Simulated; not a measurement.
Values are calculated unless marked as measured or tabulated.
All-electron atom: W4+ in [Xe] 4f14 5d2.

Level of theory: scalar-relativistic Kohn-Sham, LDA (Slater exchange, Perdew-Wang correlation), spin-polarised, spherical densities, finite nucleus; open shells are filled with parallel spins first (spin-orbit coupling, left out, can overturn this in heavy ions); Fermi nuclear charge, rms radius 5.3658 fm (a radial shooting solver on a logarithmic mesh with Libxc functionals).

Energy parts (Ry):
| part | energy |
|---|---|
| total | -32254.7212 |
| kinetic | 35518.6515 |
| electron-nucleus | -79531.4337 |
| Hartree | 12382.0160 |
| exchange-correlation | -623.9551 |

Orbitals (lengths in bohr, moments of r in powers of bohr):
| orbital | occ. | eigenvalue (Ry) | <r^4> |
|---|---|---|---|
| 1s up | 1 | -5104.887 | 5.832e-07 |
| 1s down | 1 | -5104.887 | 5.832e-07 |
| 2s up | 1 | -883.9204 | 0.00008772 |
| 2s down | 1 | -883.9121 | 0.00008772 |
| 2p up | 3 | -773.9691 | 0.00006879 |
| 2p down | 3 | -773.9622 | 0.00006879 |
| 3s up | 1 | -206.0086 | 0.003229 |
| 3s down | 1 | -206.0051 | 0.003229 |
| 3p up | 3 | -173.4330 | 0.003469 |
| 3p down | 3 | -173.4293 | 0.003469 |
| 3d up | 5 | -135.8319 | 0.002679 |
| 3d down | 5 | -135.8261 | 0.002679 |
| 4s up | 1 | -44.99850 | 0.07583 |
| 4s down | 1 | -44.99055 | 0.07581 |
| 4p up | 3 | -34.30371 | 0.1011 |
| 4p down | 3 | -34.29567 | 0.1010 |
| 4d up | 5 | -20.72885 | 0.1488 |
| 4d down | 5 | -20.71889 | 0.1484 |
| 4f up | 7 | -5.67443 | 0.4886 |
| 4f down | 7 | -5.65483 | 0.4741 |
| 5s up | 1 | -9.03211 | 2.316 |
| 5s down | 1 | -8.95812 | 2.283 |
| 5p up | 3 | -6.35746 | 4.283 |
| 5p down | 3 | -6.26355 | 4.217 |
| 5d up | 2 | -3.27332 | 15.77 |
| 5d down | 0 | -3.15677 | 16.08 |

The highest occupied level is 5d up at -44.536 eV. The spin density at the nucleus is -9.392 e/bohr^3 (1s -0.131, 2s -0.615, 3s 0.008, 4s 0.395, 5s -9.050).

Run time: the run behind this took 0.36 s of wall time on one thread of Arm Neoverse N1. The host was shared with other jobs.
